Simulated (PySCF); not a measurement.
Species: C5H10ClO (doublet state).
Z-matrix (Å and degrees, GFN2-xTB geometry), rows numbered from 1:
```
C 
C   1  1.4747
C   2  1.4260  1  122.98
Cl  3  1.9366  2  108.30  1    83.98
C   3  1.5179  2  115.91  1  -159.70
O   5  1.4101  3  107.24  2    69.57
C   6  1.4046  5  112.91  3   178.61
H   1  1.0908  2  110.44  3   139.15
H   1  1.0871  2  111.44  3    17.09
H   1  1.0953  2  110.44  3  -103.24
H   2  1.0787  1  117.80  3   170.16
H   3  1.0887  2  114.06  1   -27.57
H   5  1.1001  3  110.33  2  -170.10
H   5  1.1010  3  110.10  2   -50.66
H   7  1.0971  6  111.33  5   -62.14
H   7  1.0879  6  106.43  5   178.59
H   7  1.0970  6  111.32  5    59.29
```

The hyperfine couplings belong to this conformer and change with its torsions.

Identity: `C[CH][C@@H](Cl)COC` [radical].

Method used: UKS B3LYP, pcH-1 on C Cl H O, non-relativistic, mean-field spin-orbit, GIAO (PySCF). The structure is a single GFN2-xTB conformer in the gas phase; no vibrational or solvent corrections. A GFN2-xTB geometry isn't a minimum of the functional, and hyperfine couplings can be far from their values at a DFT geometry. Stability of the SCF solution: not tested.

Principal values of hyperfine tensors in MHz (contact, dipolar and spin–orbit terms together), for some of the nuclei:

```csv
atom,isotope,A1,A2,A3
H10,1H,121.97,123.91,134.58
C2,13C,7.36,8.40,225.59
H8,1H,68.13,68.96,81.51
Cl4,35Cl,18.91,20.13,128.96
H11,1H,-87.30,-55.54,-18.17
C1,13C,-31.27,-28.14,-26.92
H12,1H,12.11,16.41,27.24
H9,1H,3.38,4.26,15.50
```

Task: Give the isotropic coupling of each nucleus in MHz and in mT (g = 2.0038), and the anisotropic part.

Result: a_iso = (A1 + A2 + A3)/3, Ti = Ai − a_iso; 1 mT corresponds to 28.045 MHz. The tensors hold a spin–orbit part: the run splits a_iso into a_FC + a_SO, and T includes its anisotropic share.

```json
{"atom": "H10", "a_iso (MHz)": "126.82", "a_FC": "126.82", "a_SO": "0.00", "a_iso (mT)": "4.522", "T1": "-4.85", "T2": "-2.91", "T3": "7.76"}
{"atom": "C2", "a_iso (MHz)": "80.45", "a_FC": "80.49", "a_SO": "-0.04", "a_iso (mT)": "2.869", "T1": "-73.09", "T2": "-72.05", "T3": "145.14"}
{"atom": "H8", "a_iso (MHz)": "72.87", "a_FC": "72.87", "a_SO": "0.00", "a_iso (mT)": "2.598", "T1": "-4.74", "T2": "-3.91", "T3": "8.65"}
{"atom": "Cl4", "a_iso (MHz)": "56.00", "a_FC": "54.60", "a_SO": "1.40", "a_iso (mT)": "1.997", "T1": "-37.09", "T2": "-35.87", "T3": "72.96"}
{"atom": "H11", "a_iso (MHz)": "-53.67", "a_FC": "-53.69", "a_SO": "0.02", "a_iso (mT)": "-1.914", "T1": "-33.63", "T2": "-1.87", "T3": "35.50"}
{"atom": "C1", "a_iso (MHz)": "-28.77", "a_FC": "-28.79", "a_SO": "0.01", "a_iso (mT)": "-1.026", "T1": "-2.49", "T2": "0.64", "T3": "1.85"}
{"atom": "H12", "a_iso (MHz)": "18.59", "a_FC": "18.62", "a_SO": "-0.03", "a_iso (mT)": "0.663", "T1": "-6.48", "T2": "-2.18", "T3": "8.66"}
{"atom": "H9", "a_iso (MHz)": "7.71", "a_FC": "7.72", "a_SO": "0.00", "a_iso (mT)": "0.275", "T1": "-4.33", "T2": "-3.45", "T3": "7.78"}
```

Task: What spin density at the nucleus of H11 lies behind its contact coupling (g_N = 5.58569)?

Result: a_FC = 800.24 MHz bohr³ × g_N × ρ(0)/(2S). With a_FC = -53.69 MHz and 2S = 1, ρ(0) = -0.01201 bohr⁻³. In magnitude that is 3.8 % of the 1/π = 0.318 of a free hydrogen atom.

Task: O6 (17O, g_N = -0.75752) isn't in the table. Its spin density at the nucleus is 0.00908 bohr⁻³. What is its contact coupling?

Result: By the same relation, a_FC = -5.50 MHz. Its full tensor has the principal values -7.48, -4.80, -4.26 MHz.

Task: Name the largest traceless tensor T of the table and describe it.

Result: C2: -73.1, -72.0, 145.1 MHz (the dipolar term alone has -73.0, -72.1, 145.1), axial, in the ratio −1:−1:+2, the form that spin in one p orbital centred on that nucleus gives.

Task: In a single crystal, with the field along each principal axis of the tensor of H10 in turn, what first-order splitting does this nucleus give (isotropic g, quadrupole terms neglected)?

Result: 2 lines (I = 1/2), spaced by |A_i|/(g × 13.996): 4.35, 4.42, 4.80 mT along the axes of A1, A2 and A3.

The PySCF run behind this (17 atoms in its input) took 78 s of wall time on one thread of Arm Neoverse V2, with a peak memory of 1.1 GiB. The host was shared, so the time is rough.
